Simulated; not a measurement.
Intended: trisilane (H$_{8}$Si$_{3}$), singlet, geometry from GFN2-xTB, B3LYP/6-31G* run with an electronic-structure code.

The program was given this input:
Input:
```yaml
crystal:
  periodic: [false, false, false]
  atoms:
    - {symbol: Si, position: [1.84434748, 0.77811444, -0.03231500]}
    - {symbol: Si, position_ang: [0.16416537, -0.81270586, -0.09228709]}
    - {symbol: Si, position_ang: [-1.99843538, -0.01529745, 0.11893695]}
    - {symbol: H, position_ang: [3.19901703, 0.23312390, -0.14758428]}
    - {symbol: H, position_ang: [1.70184530, 1.75355602, -1.11706786]}
    - {symbol: H, position_ang: [1.81606434, 1.54371778, 1.21735150]}
    - {symbol: H, position_ang: [0.41379658, -1.82450880, 0.94977864]}
    - {symbol: H, position_ang: [0.27643206, -1.59248980, -1.33779706]}
    - {symbol: H, position_ang: [-2.32028977, 0.95246609, -0.93389650]}
    - {symbol: H, position_ang: [-2.19373438, 0.68155636, 1.39358787]}
    - {symbol: H, position_ang: [-3.03421581, -1.04897755, 0.05493974]}
basis:
  gaussian:
    orbitals: 6-31G*
hamiltonian:
  xc: b3lyp
```

The log (banner, timings and long lists left out):

```
Error: invalid value for `crystal.atoms`: an atom of a molecule in open space has symbol and position_ang alone
```

**Question.** What went wrong, and how is it mended?

**Answer.** position was typed without its unit. The program stops before any SCF cycle: `Error: invalid value for 'crystal.atoms': an atom of a molecule in open space has symbol and position_ang alone`. Mend: position_ang.
```diff
   atoms:
-    - {symbol: Si, position: [1.84434748, 0.77811444, -0.03231500]}
+    - {symbol: Si, position_ang: [1.84434748, 0.77811444, -0.03231500]}
```
The mended run converges to -873.27949 Eh.
